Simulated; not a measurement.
The numbers below are computed, except where a source is named.
Kinetic energies: the exact non-interacting value of the Kohn-Sham orbitals and orbital-free approximations, as 100 (|E| - |E exact|)/|E exact|, negative where the magnitude is too small. Species: Bi3+ [Hg]; Be2+ [He]; Ac3+ [Rn]; Te+ [Kr] 4d10 5s2 5p3; Os3+ [Xe] 4f14 5d5. Level of theory: non-relativistic Kohn-Sham, exchange-only B88, spin-polarised, spherical densities, point nucleus (a radial shooting solver on a logarithmic mesh with Libxc functionals). Every spin shell is full or empty, so the densities are truly spherical. Functionals are evaluated on that one density, not self-consistently.

| functional | Bi3+ | Be2+ | Ac3+ | Te+ | Os3+ |
|---|---|---|---|---|---|
| exact (hartree) | 20094.0 | 13.6008 | 23721.1 | 6611.49 | 16289.3 |
| Thomas-Fermi | -4.55 | -9.46 | -4.45 | -5.23 | -4.72 |
| TF + vW | +30.41 | +90.54 | +29.71 | +35.79 | +31.32 |
| TF + vW/9 | -0.67 | +1.65 | -0.65 | -0.68 | -0.72 |
| TF + vW/5 | +2.44 | +10.54 | +2.39 | +2.97 | +2.49 |
| Perdew 92 | -0.66 | +1.67 | -0.64 | -0.67 | -0.71 |
| Thakkar | -0.78 | +1.48 | -0.79 | -0.59 | -0.79 |
| Pearson | -0.82 | -3.28 | -0.79 | -0.91 | -0.88 |
| DePristo-Kress | -0.19 | +1.65 | -0.19 | -0.10 | -0.22 |
| Ernzerhof | -0.46 | +5.27 | -0.45 | -0.40 | -0.50 |

Time and hardware: 5 timed runs behind this took 0.06 to 0.28 s of wall time each (median 0.26 s), on one thread (processor not recorded).
